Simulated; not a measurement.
Results of a calculation; reference values are marked as such.
U, configuration [Hg] 5f3 6p4 6d1 7s2 7d2 (not the ground configuration). Code: a radial shooting solver on a logarithmic mesh with Libxc functionals. Model: scalar-relativistic Kohn-Sham, Wu-Cohen GGA, spin-unpolarised, spherical densities, point nucleus.

Unscreened Slater integrals over Kohn-Sham orbitals (eV).

integral      value
F0(7d,7d)    3.0690
F2(7d,7d)    1.6868
F4(7d,7d)    1.1410
F0(7d,7s)    3.8011
G2(7d,7s)   0.26236
F0(7d,6d)    3.8942
F2(7d,6d)   0.78318
F4(7d,6d)   0.32230
G0(7d,6d)   0.14930
G2(7d,6d)   0.19684
G4(7d,6d)   0.16381
F0(7d,5f)    4.0296
F2(7d,5f)   0.41415
F4(7d,5f)   0.16513
G1(7d,5f)   0.12860
G3(7d,5f)   0.11495
G5(7d,5f)  0.092229
F0(7s,7s)    7.3096
F0(7s,6d)    8.1304
G2(7s,6d)    2.8714
F0(7s,5f)    9.0996
G3(7s,5f)   0.69316
F0(6d,6d)    9.6861
F2(6d,6d)    5.2033
F4(6d,6d)    3.4994
F0(6d,5f)    11.686
F2(6d,5f)    4.2517
F4(6d,5f)    2.3616
G1(6d,5f)    2.6182
G3(6d,5f)    1.9782
G5(6d,5f)    1.4969
F0(5f,5f)    18.159
F2(5f,5f)    9.0308
F4(5f,5f)    5.8720
F6(5f,5f)    4.2987

Derived for the open shells (J is the average intra-shell exchange parameter used in DFT+U). 5f: F4/F2 = 0.650, F6/F2 = 0.476, J = (286 F2 + 195 F4 + 250 F6)/6435 = 0.7463 eV. 6d: Racah B = F2/49 - 5 F4/441 = 0.06651 eV, C = 35 F4/441 = 0.2777 eV, C/B = 4.18, F4/F2 = 0.673, J = (F2 + F4)/14 = 0.6216 eV. 7d: Racah B = F2/49 - 5 F4/441 = 0.02149 eV, C = 35 F4/441 = 0.09056 eV, C/B = 4.21, F4/F2 = 0.676, J = (F2 + F4)/14 = 0.2020 eV.

Timing: the run behind this took 0.3 s of wall time on one thread (processor not recorded).
